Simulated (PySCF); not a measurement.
An unknown gives this computed stick spectrum. Method: TDDFT CAM-B3LYP/def2-SVPD, vertical, gas phase, core orbitals frozen in the response in PySCF 2.14.0, density-fitted response routines. Geometries: PBE0-D3(BJ)/def2-SVP, one conformer each.

```json
{"state": "S1", "E (eV)": "4.38", "f": "0.272", "main configurations (H = HOMO, L = LUMO)": "H→L (96%)"}
{"state": "S2", "E (eV)": "5.17", "f": "0.0001", "main configurations (H = HOMO, L = LUMO)": "H-2→L (93%)"}
{"state": "S3", "E (eV)": "5.69", "f": "0.0070", "main configurations (H = HOMO, L = LUMO)": "H→L+1 (73%)"}
{"state": "S4", "E (eV)": "5.83", "f": "0.150", "main configurations (H = HOMO, L = LUMO)": "H-1→L (88%)"}
{"state": "S5", "E (eV)": "5.88", "f": "0.0003", "main configurations (H = HOMO, L = LUMO)": "H→L+5 (47%), H→L+3 (12%), H→L+4 (12%)"}
{"state": "S6", "E (eV)": "6.10", "f": "0.0061", "main configurations (H = HOMO, L = LUMO)": "H→L+2 (74%), H→L+6 (9%), H-1→L+1 (8%)"}
{"state": "S7", "E (eV)": "6.50", "f": "0.0005", "main configurations (H = HOMO, L = LUMO)": "H→L+4 (42%), H→L+5 (23%), H→L+3 (17%)"}
{"state": "S8", "E (eV)": "6.64", "f": "0.0088", "main configurations (H = HOMO, L = LUMO)": "H→L+7 (52%), H-3→L (22%), H-2→L+5 (12%)"}
{"state": "S9", "E (eV)": "6.69", "f": "0.0014", "main configurations (H = HOMO, L = LUMO)": "H→L+3 (53%), H→L+4 (17%), H→L+1 (9%)"}
{"state": "S10", "E (eV)": "7.05", "f": "0.0083", "main configurations (H = HOMO, L = LUMO)": "H-2→L+1 (76%), H-2→L+2 (16%)"}
```

Question: Which structure fits? All have the formula C9H10O.
A. `COc1cccc2c1CC2`
B. `CCC(=O)c1ccccc1`
C. `c1c(OCC=C)cccc1`
D. `CC#CC1=CC(OC)=CC1`

Answer: D. Its S1 lies at 4.38 eV; the nearest of the others has S1 at 4.03 eV. S1 is HOMO→LUMO (96%). Löwdin shares by element: HOMO carbon 63% or more (atoms not listed hold the other 37%); LUMO carbon 60% or more (atoms not listed hold the other 40%). At the same level the other candidates give, for their lowest levels:
- `C=CCOc1ccccc1`: 5.16 eV (f 0.033); 5.89 eV (f 0.119); 6.09 eV (f 0.006); 6.51 eV (f 0.002); 6.86 eV (f 0.870); T1 4.00 eV; HOMO -7.64, LUMO 0.75 eV
- `COc1cccc2c1CC2`: 5.25 eV (f 0.006); 5.84 eV (f 0.071); 6.33 eV (f 0.002); 6.63 eV (f 0.002); 6.68 eV (f 0.538); T1 3.98 eV; HOMO -7.53, LUMO 1.11 eV
- `CCC(=O)c1ccccc1`: 4.03 eV (f 0.000); 5.05 eV (f 0.018); 5.45 eV (f 0.236); 6.58 eV (f 0.209); 6.59 eV (f 0.006); T1 3.54 eV; HOMO -8.77, LUMO -0.60 eV

Conformer computed: `[CH3:1][C:2]#[C:3][C:4]1=[CH:5][C:6]([O:7][CH3:8])=[CH:9][CH2:10]1`: C5–C6–O7–C8 180°.
Triplets come from the Tamm–Dancoff approximation.

Run times: 4 timed runs behind this (TDDFT CAM-B3LYP/def2-SVPD; inputs of 20 atoms) needed 5.5 to 11 min of wall time each, on one thread of Intel Xeon Platinum 8559C (where recorded). Some hosts were shared with other jobs.
